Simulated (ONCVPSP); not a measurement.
# Building the ONCV potential for Rb (Z = 37) (LDA (Perdew-Wang 92), scalar-relativistic).

ONCVPSP 4.0.1 input, shortened (lines: element, Z, core and valence counts, functional; n l f; lmax; l rc ep ncon nbas qcut; lloc lpopt rc5 dvloc0; l nproj debl; icmod fcfact rcfact), LDA (Perdew-Wang 92), scalar-relativistic:

```
  Rb 37.00    6    3  -001012      upf
    1    0    2.00
    2    0    2.00
    2    1    6.00
    3    0    2.00
    3    1    6.00
    3    2   10.00
    4    0    2.00
    4    1    6.00
    5    0    1.00
    2
    0    2.25    0.00    4    7    4.80
    1    2.25    0.00    4    7    7.30
    2    1.90    0.06    5    9    6.80
    4    5    1.25    2.00
    0    2    3.60
    1    1    1.70
    2    1    0.90
    3    4.00    1.70
```

All-electron outer shells of the reference configuration (LDA (PZ), scalar-relativistic, ld1.x):

| shell | level (eV) | outermost node (bohr) | outermost maximum (bohr) |
| --- | --- | --- | --- |
| 4s | -31.97 | 0.62 | 1.25 |
| 4p | -16.03 | 0.64 | 1.42 |
| 5s | -2.37 | 1.79 | 4.22 |

Results:

| Quantity | Value |
| --- | --- |
| Cutoffs needed | 8.3 Ha and 15 Ha (the cutoffs (Ha) at which the residual kinetic energy of the hardest occupied pseudo-wave falls to 1 and 0.1 mHa per electron) |
| Ghost test | no bound ghost flagged; no localised positive-energy state flagged |
| Largest excitation error | -108 meV (all-electron minus pseudo) for 4s1 4p6 5s1, out of 4 test configurations |
| rms error of d²Exc/dni dnj | 4.18 mHa without and 2.51 mHa with the model core |

Generation and tests took about 2.8 s on one core of a shared server CPU.
